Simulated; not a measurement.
Ideal-gas functions of CH3BOS (`OBC=S`) at 400 K and 1 bar, from a frequency run at PBE0-D4/def2-TZVP.

Molar mass 73.91 g/mol, point group Cs (symmetry number 1), electronic degeneracy 1, moments of inertia 11.086, 197.786, 208.872 u Å². Harmonic wavenumbers (cm⁻¹, unscaled): 39, 234, 400, 582, 788, 894, 940, 1023, 1112, 1196, 1266, 1430, 2617, 3079, 3879.

Use S(trans) = R[1.5 ln M + 2.5 ln T − 1.1517]; rotational temperatures θ = 24.2544 K / I; S(rot) = R[ln(√π/σ · √(T³/θAθBθC)) + 1.5]; for each mode x = 1.438777 ν̃/T, S = R[x/(eˣ − 1) − ln(1 − e⁻ˣ)] and H = RT x/(eˣ − 1); 1 cm⁻¹ = 0.0119627 kJ/mol; R = 8.31446 J/(mol·K).

By hand: the entropy, in J/(mol·K).

Translation 168.6. Rotation: θ = 2.1878, 0.1226, 0.1161 K, giving 106.4. Vibration, mode by mode: 24.65, 9.99, 5.97, 3.54, 1.97, 1.46, 1.28, 1.00, 0.77, 0.60, 0.49, 0.30, 0.01, 0.00, 0.00, in all 52.0. Electronic 0.0. Sum 327.0 J/(mol·K).

By hand: H − E and G − E in kJ/mol, counted from the electronic energy.

Zero-point energy ½ × 19479 × 0.0119627 = 116.5; thermal vibration 10.1; translation, rotation and pV give 4 RT = 13.3. H − E = 139.9 kJ/mol, and G − E = 139.9 − 400 × 327.0/1000 = 9.1 kJ/mol.

Vibration gives 16 % of the entropy, 24.7 J/(mol·K) of it from the mode under 150 cm⁻¹: soft modes count most, and the harmonic formula is weakest for them. The sum counts one conformer and one mirror image; others add a mixing term.

Wall times of runs on this molecule (7 atoms): PBE0-D4/def2-TZVP vibrational analysis, 80 s; PBE0-D4/def2-TZVP relaxation, 81 s. They ran on 2 threads of Arm Neoverse V1. The hosts were shared, so the times are rough. The program was a development build.
